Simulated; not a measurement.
Results of a calculation; reference values are marked as such.
Problem. These are the eigenvalues of the occupied orbitals of an atom or ion with whole-number occupations (eV). Code: a radial shooting solver on a logarithmic mesh with Libxc functionals. Model: Dirac Kohn-Sham, AM05, spin-unpolarised, spherical densities, point nucleus.

1s1/2: -218979.3
2s1/2: -45586.04
2p1/2: -44146.20
2p3/2: -29981.63
3s1/2: -12335.29
3p1/2: -11715.58
3p3/2: -8257.354
3d3/2: -7437.601
3d5/2: -6890.695
4s1/2: -3611.189
4p1/2: -3321.177
4p3/2: -2320.426
4d3/2: -1917.614
4d5/2: -1766.867
4f5/2: -1239.857
4f7/2: -1194.845
5s1/2: -988.6996
5p1/2: -859.5464
5p3/2: -562.4670
5d3/2: -389.0000
5d5/2: -349.0688
6s1/2: -206.4037
6p1/2: -157.6260
5f5/2: -141.3057
5f7/2: -132.1642
6p3/2: -88.1297
6d3/2: -33.3605
6d5/2: -27.1143
7s1/2: -24.1502
7p1/2: -12.2245
7p3/2: -4.4961

Which element is it, and in what charge state? The configuration may be excited. Open shells, if any, fill j = l - 1/2 first.

Solution. Z = 117, tennessine, charge 0: Ts in [Rn] 5f14 6d10 7s2 7p5. The list shows which subshells hold electrons but not how many an open one holds; the 1s level, -8047.3 hartree, gives Z - s = 126.9 by -(Z - s)^2/2, which with screening and relativity narrows Z to a few neighbours, and the depths of the outer levels then fix element, charge and occupations together.

The calculation behind this took 0.25 s on one thread (processor not recorded).
